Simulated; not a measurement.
Reactions of `F[Si](F)(F)[AlH2]`.

Isolated molecules relaxed with PBE0-D4/def2-TZVP; ΔE leaves out vibrations. CBS: MP2 limit from def2 TZ/QZ plus the TZ coupled-cluster correction, frozen cores. This one scheme is used for every species, atoms too. Functionals use def2-TZVPP. B3LYP here is the variant with VWN-RPA as its local correlation; programs differ in this. Open shells (•) are unrestricted, without spin–orbit coupling. Spin–orbit coupling would lower the free atoms: a little for Al, F, Si. def2 core potentials past Kr. For I, Te outer-core shells are correlated without core-valence functions, so the limit isn't a true one: a few kJ/mol of doubt a bond, and 10 to 20 or more in all where bonds break to atoms. One conformer a species, not always the lowest.

| reaction | r2SCAN-D4 (kJ/mol) | B3LYP-D4 (kJ/mol) | ωB97M-V (kJ/mol) | CCSD(T)/CBS(def2) (kJ/mol) |
| --- | --- | --- | --- | --- |
| `F[Si](F)(F)[AlH2]` + `CB[TeH]` → `CB[Te][AlH2]` + `F[SiH](F)F` | -118 | -111 | -117 | -122 |
| `F[Si](F)(F)[AlH2]` → Al• + 3 F• + 2 H• + Si• | 2537 | 2506 | 2532 | 2557 |
| `F[Si](F)(F)[AlH2]` + `N[SiH2][SiH3]` → `[AlH2][NH][SiH2][SiH3]` + `F[SiH](F)F` | -120 | -117 | -121 | -122 |
| `F[Si](F)(F)[AlH2]` → `[F][AlH2]` + `F[Si]F` | 118 | 93 | 86 | 102 |
| `F[Si](F)(F)[AlH2]` + H₂ → `F[SiH](F)[AlH2]` + H–F | 155 | 148 | 150 | 146 |
| `F[Si](F)(F)[AlH2]` + `N=C=CO` → `N=C=C[O][AlH2]` + `F[SiH](F)F` | -154 | -153 | -156 | -155 |
| `F[Si](F)(F)[AlH2]` + CH₃NH₂ → `CN[Si](F)(F)F` + `[AlH3]` | -82 | -80 | -87 | -82 |
| `F[Si](F)(F)[AlH2]` + `C=CS` → `C=CS[Si](F)(F)F` + `[AlH3]` | -58 | -54 | -64 | -59 |
| `F[Si](F)(F)[AlH2]` + HI → `F[Si](F)(F)I` + `[AlH3]` | -76 | -69 | -78 | -76 |
| `F[Si](F)(F)[AlH2]` + H–F → `F[Si](F)(F)F` + `[AlH3]` | -155 | -146 | -155 | -150 |

Largest T1 diagnostic: 0.018, for Al•.

Wall-clock times of runs on species here (2 to 12 atoms): PBE0-D4/def2-TZVPP single point (21 runs), 0.05 to 7.5 s each on 2 to 4 threads, plus one NVIDIA H100 GPU for one of the runs; PBE0-D4/def2-TZVP vibrational analysis (18 runs), 0.15 s to 3.3 min each on 2 to 4 threads. They ran on various AMD EPYC, Arm Neoverse and Intel Xeon processors (where recorded). Some hosts and some GPUs were shared, and the program was a development build.
